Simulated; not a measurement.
The same path of C₂H₇NOSi (12 atoms, charge 0, multiplicity 1) was run twice with different band settings. Lost on the way: Si2–O5, Si2–H8. Made: O5–H8.

Computed with RKS PBE0-D4/def2-SVP.

Relaxed end points:

```xyz
12
Properties=species:S:1:pos:R:3
N -1.626 1.322 -0.420
Si -0.815 -0.161 -0.174
C 0.655 -0.249 1.003
C 1.418 -0.697 -0.261
O 0.405 -0.587 -1.273
H -1.140 2.194 -0.588
H -2.590 1.355 -0.725
H -1.902 -1.174 -0.050
H 0.991 0.715 1.414
H 0.619 -0.986 1.817
H 1.785 -1.735 -0.195
H 2.277 -0.051 -0.514
```

```xyz
12
Properties=species:S:1:pos:R:3
N -1.807 1.446 0.061
Si -1.409 -0.166 0.511
C 0.501 0.066 0.785
C 1.100 -0.968 -0.144
O 0.342 -0.865 -1.342
H -1.149 2.207 -0.086
H -2.755 1.713 -0.180
H 0.445 -1.666 -1.867
H 0.841 1.080 0.510
H 0.796 -0.115 1.833
H 0.995 -1.978 0.299
H 2.177 -0.808 -0.345
```

Common settings: movable images 7; climbing image yes; optimiser quadratic models (default); start path through a guess of the saddle point; force threshold 0.03 eV/Å; iteration limit 60; end points relaxed.

| run | spring |
| --- | --- |
| 1 | 5.0 eV/Å² |
| 2 | 0.1 eV/Å² |

(1) What does each run give, and how far can it be trusted?

Answers

(1) Run 1: converged after 11 iterations, highest image 2.964 eV above the first end. Neighbouring images differ by up to 1.7 eV, so the band resolves the path poorly. A vibrational analysis at the climbing image gives one clearly imaginary mode, 1444i cm⁻¹: a first-order saddle point.
Run 2: converged after 11 iterations, highest image 2.964 eV above the first end. Neighbouring images differ by up to 1.7 eV, so the band resolves the path poorly. Another band between the same ends (7 images) ends at a top of the same energy, where a vibrational analysis finds 1 clearly imaginary mode.
The orbitals stay closed-shell, which can raise the energy where a bond breaks towards radicals; this wasn't checked here.

Wall-clock times: PBE0-D4/def2-SVP relaxation (2 runs, 12 atoms), 32 to 47 s each; PBE0-D4/def2-SVP vibrational analysis, 2.3 min; PBE0-D4/def2-SVP path search (2 runs, 12 atoms), 3.5 min each. They ran on 2 threads of AMD EPYC 7R32 (Zen 2). Launch command: `dft run input.yaml --threads 2 --pin off --max-ram 3072MiB --backend cpu --events-out ev --progress --plain --runs-dir out`. Each time covers all that its run computed. The hosts were shared with other jobs. The program was a development build.
